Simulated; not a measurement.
The mean radii <r> (bohr) of the occupied orbitals of an atom or ion are listed with their occupations. All-electron calculation, non-relativistic Kohn-Sham, PBE, spin-polarised, spherical densities, point nucleus. Program: a radial shooting solver on a logarithmic mesh with Libxc functionals.

| orbital | occ. | <r> |
|---|---|---|
| 1s up | 1 | 0.01699 |
| 1s down | 1 | 0.01699 |
| 2s up | 1 | 0.07123 |
| 2s down | 1 | 0.07123 |
| 2p up | 3 | 0.06009 |
| 2p down | 3 | 0.06009 |
| 3s up | 1 | 0.1779 |
| 3s down | 1 | 0.1779 |
| 3p up | 3 | 0.1688 |
| 3p down | 3 | 0.1688 |
| 3d up | 5 | 0.1465 |
| 3d down | 5 | 0.1465 |
| 4s up | 1 | 0.3822 |
| 4s down | 1 | 0.3822 |
| 4p up | 3 | 0.3824 |
| 4p down | 3 | 0.3824 |
| 4d up | 5 | 0.3805 |
| 4d down | 5 | 0.3805 |
| 4f up | 7 | 0.3718 |
| 4f down | 7 | 0.3718 |
| 5s up | 1 | 0.8016 |
| 5s down | 1 | 0.8014 |
| 5p up | 3 | 0.8400 |
| 5p down | 3 | 0.8394 |
| 5d up | 5 | 0.9476 |
| 5d down | 5 | 0.9450 |
| 6s up | 1 | 1.719 |
| 6s down | 1 | 1.716 |
| 6p up | 3 | 1.877 |
| 6p down | 1 | 1.881 |

Name the element and its charge. Open shells, if any, are filled with parallel spins first.

Answer. Z = 89, actinium, charge +5: Ac5+ in [Hg] 6p4. The 1s radius gives Z: for a bare nucleus <r> = 1.5/Z, 0.01685 bohr for Z = 89, and screening makes it slightly larger (0.01699 here). The occupations add up to 84, and the charge is Z minus that.

The calculation behind this took 0.24 s of wall time on one thread (processor not recorded).
